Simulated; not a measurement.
Reactions of C2H4Cl4Si2, SMILES `Cl[SiH2]C=C[Si](Cl)(Cl)Cl`.

Calculated with an electronic-structure code (gas phase, PBE0-D4/def2-TZVP geometries, no zero-point term in ΔE). CBS: MP2 limit from def2 TZ/QZ plus the TZ coupled-cluster correction, frozen cores. This one scheme is used for every species. Double bonds are as drawn, so ΔE can hold a change between cis and trans. Functionals use def2-TZVPP. Each species was taken in one conformer, which may not be the lowest.

| reaction | CCSD(T)/CBS(def2) (eV) |
| --- | --- |
| `Cl[SiH2]/C=C\[Si](Cl)(Cl)Cl` + HCl → silicon tetrachloride + `C=C[SiH2]Cl` | -0.93 |
| `Cl[SiH2]/C=C\[Si](Cl)(Cl)Cl` + `F[Si](S)(Cl)Cl` → `F[Si](Cl)(Cl)S[SiH2]Cl` + `C=C[Si](Cl)(Cl)Cl` | -0.79 |
| `Cl[SiH2]/C=C\[Si](Cl)(Cl)Cl` + `BN[SiH3]` → `BN([SiH3])[SiH2]Cl` + `C=C[Si](Cl)(Cl)Cl` | ? |
| `Cl[SiH2]/C=C\[Si](Cl)(Cl)Cl` + H₂O → `O[Si](Cl)(Cl)Cl` + `C=C[SiH2]Cl` | -1.08 |
| `Cl[SiH2]/C=C\[Si](Cl)(Cl)Cl` + `NBO` → `NBO[SiH2]Cl` + `C=C[Si](Cl)(Cl)Cl` | ? |
| `Cl[SiH2]/C=C\[Si](Cl)(Cl)Cl` + H–F → `F[Si](Cl)(Cl)Cl` + `C=C[SiH2]Cl` | -1.42 |
| `Cl[SiH2]/C=C\[Si](Cl)(Cl)Cl` + H₂ → trichlorosilane + `C=C[SiH2]Cl` | -0.21 |
| `Cl[SiH2]/C=C\[Si](Cl)(Cl)Cl` + H₂ → `[SiH3]Cl` + `C=C[Si](Cl)(Cl)Cl` | -0.29 |
| `Cl[SiH2]/C=C\[Si](Cl)(Cl)Cl` + NH₃ → `N/C=C/[SiH2]Cl` + trichlorosilane | 0.28 |
| `Cl[SiH2]/C=C\[Si](Cl)(Cl)Cl` + `S[SiH2]Cl` → `Cl[SiH2]S[Si](Cl)(Cl)Cl` + `C=C[SiH2]Cl` | ? |

Problem. Fill in the missing values. (Best estimate.)

Solution. The calculation gave: `Cl[SiH2]/C=C\[Si](Cl)(Cl)Cl` + `BN[SiH3]` → `BN([SiH3])[SiH2]Cl` + `C=C[Si](Cl)(Cl)Cl`: -0.67 eV; `Cl[SiH2]/C=C\[Si](Cl)(Cl)Cl` + `NBO` → `NBO[SiH2]Cl` + `C=C[Si](Cl)(Cl)Cl`: -1.19 eV; `Cl[SiH2]/C=C\[Si](Cl)(Cl)Cl` + `S[SiH2]Cl` → `Cl[SiH2]S[Si](Cl)(Cl)Cl` + `C=C[SiH2]Cl`: -0.66 eV.

Largest T1 diagnostic: 0.012, for `BN[SiH3]`.

Wall times of runs on species here (2 to 12 atoms): PBE0-D4/def2-TZVPP single point (22 runs), 0.05 to 9 s each on 2 to 4 threads, plus one NVIDIA H100 GPU for 3 of the runs; PBE0-D4/def2-TZVP vibrational analysis (17 runs), 0.15 s to 3.3 min each on 2 to 4 threads. They ran on various AMD EPYC, Arm Neoverse and Intel Xeon processors (where recorded). Some hosts and some GPUs were shared, and the program was a development build.
